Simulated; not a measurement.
Values are calculated unless marked as measured or tabulated.
Cm3+, 93 electrons, occupied as [Rn] 5f5.5 6d1 7p0.5 (fractional occupations, a model configuration).

Code: a radial shooting solver on a logarithmic mesh with Libxc functionals. Model: non-relativistic Kohn-Sham, PBEsol, spin-polarised, spherical densities, point nucleus; open shells are filled with parallel spins first (spin-orbit coupling, left out, can overturn this in heavy ions); relativity is left out, which matters for an element this heavy.

Energy parts (Ry):
part                        energy
total                  -56778.5193
kinetic                 56766.7550
electron-nucleus      -134463.2661
Hartree                 21838.0221
exchange-correlation     -920.0302

Orbitals (lengths in bohr, moments of r in powers of bohr; r(90%) holds 90 % of the orbital's charge):
orbital  occ.  eigenvalue (Ry)   <1/r>      <r>  r(90%)
1s up       1        -8066.887   95.42  0.01575  0.0280
1s down     1        -8066.887   95.42  0.01575  0.0280
2s up       1        -1413.611   22.67  0.06581   0.101
2s down     1        -1413.603   22.67  0.06581   0.101
2p up       3        -1369.871   22.72  0.05546  0.0894
2p down     3        -1369.865   22.72  0.05546  0.0894
3s up       1        -363.3031   8.960   0.1633   0.238
3s down     1        -363.2277   8.960   0.1633   0.238
3p up       3        -341.6856   8.928   0.1547   0.230
3p down     3        -341.6160   8.929   0.1547   0.230
3d up       5        -301.2550   8.885   0.1338   0.206
3d down     5        -301.2023   8.885   0.1338   0.206
4s up       1        -95.65632   4.092   0.3459   0.492
4s down     1        -95.62205   4.092   0.3458   0.491
4p up       3        -85.52727   4.019   0.3445   0.495
4p down     3        -85.49095   4.019   0.3445   0.495
4d up       5        -66.59144   3.876   0.3390   0.499
4d down     5        -66.54900   3.876   0.3389   0.499
4f up       7        -40.23638   3.656   0.3225   0.495
4f down     7        -40.17393   3.656   0.3224   0.495
5s up       1        -23.10386   1.931   0.7041   0.990
5s down     1        -22.84843   1.936   0.7026   0.988
5p up       3        -19.06261   1.843   0.7305    1.04
5p down     3        -18.79721   1.849   0.7289    1.03
5d up       5        -11.92428   1.650   0.8005    1.16
5d down     5        -11.64082   1.655   0.7989    1.16
5f up     5.5         -3.58380   1.231    1.056    1.63
5f down     0         -3.29920   1.224    1.067    1.65
6s up       1         -5.13479  0.8518    1.520    2.14
6s down     1         -4.93113  0.8406    1.536    2.17
6p up       3         -3.92251  0.7682    1.674    2.38
6p down     3         -3.74473  0.7564    1.694    2.41
6d up       1         -2.11317  0.5823    2.176    3.18
6d down     0         -1.98444  0.5711    2.211    3.23
7p up     0.5         -1.33772  0.3325    3.787    5.32

The highest occupied level is 7p up at -18.201 eV. The configuration is held as typed, so some empty levels lie below it. The density falls to 0.001 e/bohr^3 at r = 4.13 bohr. Virial ratio -V/T = 2.00021. Summed over all electrons, <r^2> = 61.18 bohr^2, which gives a Langevin (diamagnetic) susceptibility term of -48.5 x 10^-6 cm^3/mol.

Time and hardware: the calculation behind this took 0.39 s (wall time) on one thread (processor not recorded).
